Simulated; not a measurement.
Reactions of H10Si3Sn (`[SiH3][SnH]([SiH3])[SiH3]`).

Isolated molecules relaxed with PBE0-D4/def2-TZVP; ΔE leaves out vibrations. CBS: MP2 limit from def2 TZ/QZ plus the TZ coupled-cluster correction, frozen cores. This one scheme is used for every species. DFT in def2-TZVPP. Elements past krypton have def2 core potentials. For Br, Ge, In, Sn outer-core shells are correlated without core-valence functions, which leaves a few kJ/mol of doubt a bond. Scalar relativity is left out up to krypton. Each species was taken in one conformer, which may not be the lowest.

| reaction | r2SCAN-D4 (kcal/mol) | MP2/CBS(def2) (kcal/mol) | PBE0-D4 (kcal/mol) | PBE-D4 (kcal/mol) |
| --- | --- | --- | --- | --- |
| `[SiH3][SnH]([SiH3])[SiH3]` + `[OH][Ge][Cl]` → `[SiH3][O][Ge][Cl]` + `[SiH3][SnH2][SiH3]` | -13.2 | -13.8 | -10.9 | -9.4 |
| `[SiH3][SnH]([SiH3])[SiH3]` + `OC(F)(F)F` → `FC(F)(F)O[SiH3]` + `[SiH3][SnH2][SiH3]` | -10.8 | -10.8 | -7.9 | -6.9 |
| `[SiH3][SnH]([SiH3])[SiH3]` + `B1C[SiH2][SiH2]1` → `[SiH3]C1B[SiH2][SiH2]1` + `[SiH3][SnH2][SiH3]` | 5.5 | 4.8 | 5.9 | 6.7 |
| `[SiH3][SnH]([SiH3])[SiH3]` + `C=N[SiH2]N` → `C=N[SiH](N)[SiH3]` + `[SiH3][SnH2][SiH3]` | 8.7 | 12.1 | 8.5 | 7.8 |
| `[SiH3][SnH]([SiH3])[SiH3]` + `[OH][In]([Cl])[Cl]` → `[SiH3][O][In]([Cl])[Cl]` + `[SiH3][SnH2][SiH3]` | -13.6 | -14.6 | -11.2 | -9.1 |
| `[SiH3][SnH]([SiH3])[SiH3]` + `F[SiH2]N[SiH3]` → `F[SiH2]N([SiH3])[SiH3]` + `[SiH3][SnH2][SiH3]` | -3.4 | -3.8 | -1.9 | -0.9 |
| `[SiH3][SnH]([SiH3])[SiH3]` + `OB(O)Br` → `OB(Br)O[SiH3]` + `[SiH3][SnH2][SiH3]` | -12.4 | -12.7 | -9.7 | -8.5 |
| `[SiH3][SnH]([SiH3])[SiH3]` + `CC=N` → `C/C=N\[SiH3]` + `[SiH3][SnH2][SiH3]` | 1.2 | 1.8 | 3.0 | 3.4 |
| `[SiH3][SnH]([SiH3])[SiH3]` + `[F][AlH][SH]` → `[F][AlH][S][SiH3]` + `[SiH3][SnH2][SiH3]` | -5.9 | -5.8 | -5.0 | -4.4 |
| `[SiH3][SnH]([SiH3])[SiH3]` + `[CH3][Ge][OH]` → `[CH3][Ge][O][SiH3]` + `[SiH3][SnH2][SiH3]` | -13.9 | -14.4 | -11.5 | -9.8 |

Task: Give the CCSD(T)/CBS values in the same order. (An estimate is asked.)

Result: the program gave: -14.0, -11.1, 4.8, 10.2, -14.9, -3.9, -12.8, 2.1, -5.5, -14.5 kcal/mol.

Largest T1 diagnostic: 0.015, for `[SiH3]C1B[SiH2][SiH2]1`.

Wall times of runs on species here (4 to 14 atoms): PBE-D4/def2-TZVPP single point (22 runs), 0.9 to 4.9 s each on 2 to 4 threads; r2SCAN-D4/def2-TZVPP single point (22 runs), 1.5 to 9 s each on 2 to 4 threads; PBE0-D4/def2-TZVP relaxation (22 runs), 8 s to 2.8 min each on 2 to 4 threads, plus one NVIDIA H100 GPU for 2 of the runs; PBE0-D4/def2-TZVP vibrational analysis (20 runs), 23 s to 7.9 min each on 2 to 4 threads, plus one NVIDIA H100 GPU for 2 of the runs. They ran on various AMD EPYC, Arm Neoverse and Intel Xeon processors (where recorded). Some hosts and some GPUs were shared with other jobs. The program was a development build.
